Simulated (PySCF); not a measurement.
Cartesian coordinates (Å):
```xyz
5

Ti    -0.4265     0.5023    -0.2619
O     -1.5923    -0.8531    -0.0470
H     -1.9901    -1.7227     0.0359
O      1.1974     1.2330    -0.5293
H      2.1369     1.3635    -0.6765
```
Charge 0, spin multiplicity 3.

Problem. Estimate the spin population on the central atom (Mulliken), dipole moment, charge on the central atom (meta-Löwdin), charge on the central atom (Mulliken), highest occupied spin orbital and total energy that TPSSh-D3(BJ)/def2-TZVP // r2SCAN-D4/def2-SVP run with PySCF returns for this input.

Solution. 
The spin population on the central atom (Mulliken) is 2.06 and the dipole moment is 0.83 D. The charge on the central atom (meta-Löwdin) is 0.86 e. The charge on the central atom (Mulliken) is 0.95 e. The highest occupied spin orbital is -4.15 eV and the total energy is -1001.2665 Ha.
